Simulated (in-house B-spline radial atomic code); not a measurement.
## Binding energies in Ca⁵⁺

NIST's tabulated ground configuration is [Ne] 3s2 3p3; each binding energy is the energy of the ion with one electron taken from that subshell, relaxed, less that of the parent. Level of theory: Dirac-Hartree-Fock, average of configuration, Fermi nucleus of rms radius 3.4776 fm; calculated with an all-electron radial atomic-structure program (B-spline basis). Energies include first-order Breit, QED and recoil terms.

| subshell | X-ray name | binding energy (eV) | -ε (eV) | relaxation (eV) |
| --- | --- | --- | --- | --- |
| 2s | L1 | 536 | 542.5 | 6.2 |
| 3s | M1 | 126.5 | 127.2 | 0.6 |
| 3p | M2,3 | 104.7 | 105.3 | 0.6 |

Relaxation = -ε minus the binding energy without Breit, QED and recoil terms.

Q: What does it cost to remove two 2s electrons?

A: 1129.1 eV, which is 57.15 eV more than the two single binding energies together.

Q: What does it cost to remove both a 3s and a 3p electron?

A: 250.21 eV, which is 19.06 eV more than the two single binding energies together.

Time and hardware: 17 timed runs behind this needed 0.37 to 0.83 s of wall time each (median 0.43 s), on one thread (processor not recorded).
